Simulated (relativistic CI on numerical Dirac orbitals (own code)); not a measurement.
## Line list: Forbidden lines, Hs53+

Method of calculation: Dirac-Coulomb-Breit CI, orbitals from a KLI potential per configuration, QED by a radiative potential, unscaled Slater integrals (own radial code, finite nucleus).

CI space (outside the closed core [Ar] 3d10): 4s2 4p6 4d10 4f9, 4s2 4p6 4d9 4f10, 4s2 4p6 4d8 4f11, 4s2 4p6 4d10 4f8 5s, 4s2 4p5 4d10 4f10, 4s2 4p6 4d10 4f7 5s2, 4s2 4p6 4d10 4f8 5p, 4s2 4p6 4d10 4f8 5d, 4s 4p6 4d10 4f10, 4p6 4d10 4f11, 4s 4p5 4d10 4f11, 4p6 4d10 4f9 5s2. Levels of other configurations are missing.

| λ vac (nm) | Lower | Upper | Type | A (s⁻¹) | E lower (cm⁻¹) | E upper (cm⁻¹) |
| --- | --- | --- | --- | --- | --- | --- |
| 26.392 | 4s2 4p6 4d10 4f9 4I°_15/2 [1] | 4s2 4p6 4d10 4f9 2I°_13/2 [29] | M1 | 3.17e+04 | 0 | 378900 |
| 26.588 | 4s2 4p6 4d10 4f9 4G°_11/2 [3] | 4s2 4p6 4d10 4f9 4G°_9/2 [34] | M1 | 7.07e+04 | 56093 | 432207 |
| 30.978 | 4s2 4p6 4d10 4f9 4G°_11/2 [3] | 4s2 4p6 4d10 4f9 2I°_13/2 [29] | M1 | 7.32e+04 | 56093 | 378900 |
| 31.298 | 4s2 4p6 4d10 4f9 4I°_15/2 [1] | 4s2 4p6 4d10 4f9 4H°_13/2 [17] | M1 | 9.38e+04 | 0 | 319506 |
| 31.705 | 4s2 4p6 4d10 4f9 4G°_11/2 [3] | 4s2 4p6 4d10 4f9 2H°_11/2 [28] | M1 | 2.00e+04 | 56093 | 371500 |
| 34.776 | 4s2 4p6 4d10 4f9 4F°_9/2 [2] | 4s2 4p6 4d10 4f9 2H°_9/2 [19] | M1 | 2.12e+05 | 39007 | 326559 |
| 35.109 | 4s2 4p6 4d10 4f9 4F°_9/2 [2] | 4s2 4p6 4d10 4f9 2I°_11/2 [18] | M1 | 2.15e+04 | 39007 | 323836 |
| 35.132 | 4s2 4p6 4d10 4f9 4I°_15/2 [1] | 4s2 4p6 4d10 4f9 4K°_17/2 [12] | M1 | 8.80e+04 | 0 | 284644 |
| 35.386 | 4s2 4p6 4d10 4f9 2F°_7/2 [6] | 4s2 4p6 4d10 4f9 4G°_9/2 [34] | M1 | 9.64e+04 | 149609 | 432207 |
| 36.973 | 4s2 4p6 4d10 4f9 4G°_11/2 [3] | 4s2 4p6 4d10 4f9 2H°_9/2 [19] | M1 | 8.28e+04 | 56093 | 326559 |
| 37.120 | 4s2 4p6 4d10 4f9 2F°_7/2 [6] | 4s2 4p6 4d10 4f9 2G°_7/2 [31] | M1 | 1.48e+05 | 149609 | 419008 |
| 37.349 | 4s2 4p6 4d10 4f9 4G°_11/2 [3] | 4s2 4p6 4d10 4f9 2I°_11/2 [18] | M1 | 2.59e+05 | 56093 | 323836 |
| 37.509 | 4s2 4p6 4d10 4f9 2P°_3/2 [4] | 4s2 4p6 4d10 4f9 4P°_3/2 [21] | M1 | 2.24e+05 | 72079 | 338684 |
| 37.963 | 4s2 4p6 4d10 4f9 4G°_11/2 [3] | 4s2 4p6 4d10 4f9 4H°_13/2 [17] | M1 | 1.68e+04 | 56093 | 319506 |
| 40.239 | 4s2 4p6 4d10 4f9 4I°_15/2 [1] | 4s2 4p6 4d10 4f9 6H°_15/2 [8] | M1 | 3.78e+05 | 0 | 248514 |
| 41.418 | 4s2 4p6 4d10 4f9 2D°_5/2 [5] | 4s2 4p6 4d10 4f9 4G°_7/2 [27] | M1 | 9.86e+04 | 125279 | 366719 |
| 42.028 | 4s2 4p6 4d10 4f9 4I°_15/2 [1] | 4s2 4p6 4d10 4f9 6H°_13/2 [7] | M1 | 4.28e+05 | 0 | 237939 |
| 42.117 | 4s2 4p6 4d10 4f9 4F°_9/2 [2] | 4s2 4p6 4d10 4f9 6F°_9/2 [11] | M1 | 1.06e+05 | 39007 | 276443 |
| 43.013 | 4s2 4p6 4d10 4f9 4F°_9/2 [2] | 4s2 4p6 4d10 4f9 4F°_7/2 [10] | M1 | 4.40e+05 | 39007 | 271495 |
| 43.798 | 4s2 4p6 4d10 4f9 2P°_3/2 [4] | 4s2 4p6 4d10 4f9 4D°_5/2 [16] | M1 | 2.30e+05 | 72079 | 300400 |
| 43.966 | 4s2 4p6 4d10 4f9 4F°_9/2 [2] | 4s2 4p6 4d10 4f9 6F°_11/2 [9] | M1 | 1.38e+05 | 39007 | 266455 |
| 45.219 | 4s2 4p6 4d10 4f9 2P°_3/2 [4] | 4s2 4p6 4d10 4f9 4D°_1/2 [14] | M1 | 3.98e+05 | 72079 | 293228 |
| 45.382 | 4s2 4p6 4d10 4f9 4G°_11/2 [3] | 4s2 4p6 4d10 4f9 6F°_9/2 [11] | M1 | 3.10e+05 | 56093 | 276443 |
| 46.060 | 4s2 4p6 4d10 4f9 2F°_7/2 [6] | 4s2 4p6 4d10 4f9 4G°_7/2 [27] | M1 | 8.72e+04 | 149609 | 366719 |
| 46.859 | 4s2 4p6 4d10 4f9 2D°_5/2 [5] | 4s2 4p6 4d10 4f9 4P°_3/2 [21] | M1 | 1.03e+05 | 125279 | 338684 |
| 47.537 | 4s2 4p6 4d10 4f9 4G°_11/2 [3] | 4s2 4p6 4d10 4f9 6F°_11/2 [9] | M1 | 6.57e+04 | 56093 | 266455 |
| 47.897 | 4s2 4p6 4d10 4f9 2D°_5/2 [5] | 4s2 4p6 4d10 4f9 4G°_5/2 [20] | M1 | 2.65e+05 | 125279 | 334058 |
| 50.073 | 4s2 4p6 4d10 4f9 2F°_7/2 [6] | 4s2 4p6 4d10 4f9 2F°_7/2 [23] | M1 | 4.58e+04 | 149609 | 349316 |
| 54.216 | 4s2 4p6 4d10 4f9 2F°_7/2 [6] | 4s2 4p6 4d10 4f9 4G°_5/2 [20] | M1 | 7.20e+04 | 149609 | 334058 |
| 54.991 | 4s2 4p6 4d10 4f9 4G°_11/2 [3] | 4s2 4p6 4d10 4f9 6H°_13/2 [7] | M1 | 3.68e+04 | 56093 | 237939 |

Terms are leading LS components. Brackets give the number of a level in order of energy, since labels repeat. The list gives strong lines, with weight on those to low levels, among the lowest 400 of 9660 levels, so that lines to higher ones, which can be the strongest, are missing. Levels whose partners in the same complex of configurations lie outside the list can be far off, and so can their lines. Rates are taken at the computed energies, electric ones in the length gauge.

At this charge energies of transitions that change n are usually good to better than 1 %, and those within a shell (Δn = 0) to a few per cent.

LS names give the leading component of a level, which can be under half, so a name can repeat, a term be missing and a line seem to break the LS rules.

The run behind this took 10 s of wall time on one thread (processor not recorded).
